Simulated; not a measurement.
Fm, 100 electrons, occupied as [Rn] 5f12 7s2. Calculated with a radial shooting solver on a logarithmic mesh with Libxc functionals: scalar-relativistic Kohn-Sham, LDA (Slater exchange, VWN5 correlation), spin-unpolarised, spherical densities, finite nucleus; Fermi nuclear charge, rms radius 5.89 fm (estimated from 0.836 A^(1/3) + 0.57 fm); hard spherical wall at 2.5 bohr.

Radial electron density D(r) = 4 pi r^2 rho(r):

```
   r/bohr * D(r) (the largest magnitude, 202, reaches the edge; | marks zero)
 0.001696 |                *
 0.001943 |                  *
 0.002226 |                     *
  0.00255 |                        *
 0.002921 |                           *
  0.00332 |                             *
 0.003804 |                                *
 0.004358 |                                   *
 0.004993 |                                     *
  0.00572 |                                       *
 0.006554 |                                       *
 0.007509 |                                        *
 0.008602 |                                       *
 0.009856 |                                      *
   0.0112 |                                    *
  0.01283 |                                   *
   0.0147 |                                  *
  0.01684 |                                   *
   0.0193 |                                     *
  0.02211 |                                        *
  0.02533 |                                             *
  0.02902 |                                                  *
  0.03325 |                                                     *
  0.03779 |                                                      *
   0.0433 |                                                    *
   0.0496 |                                                 *
  0.05683 |                                             *
  0.06511 |                                           *
  0.07459 |                                            *
  0.08546 |                                                *
  0.09791 |                                                    *
   0.1122 |                                                    *
   0.1275 |                                                *
   0.1461 |                                         *
   0.1673 |                                   *
   0.1917 |                                  *
   0.2197 |                                     *
   0.2517 |                                       *
   0.2883 |                                     *
   0.3303 |                              *
   0.3784 |                     *
   0.4301 |                *
   0.4928 |              *
   0.5646 |             *
   0.6468 |             *
    0.741 |           *
    0.849 |         *
   0.9727 |       *
    1.114 |     *
    1.277 |    *
    1.451 |   *
    1.662 |  *
    1.905 | *
    2.182 |*
```

D(r) has 4 maxima, at r = 0.00716, 0.0375, 0.106, 0.256 bohr, and minima at 0.0151, 0.0662, 0.184 bohr, inside which lie 1.81, 10.73, 30.27 electrons.

Cost: the run behind this took 0.16 s on one thread of Arm Neoverse V2. The host was shared, so the time is rough.
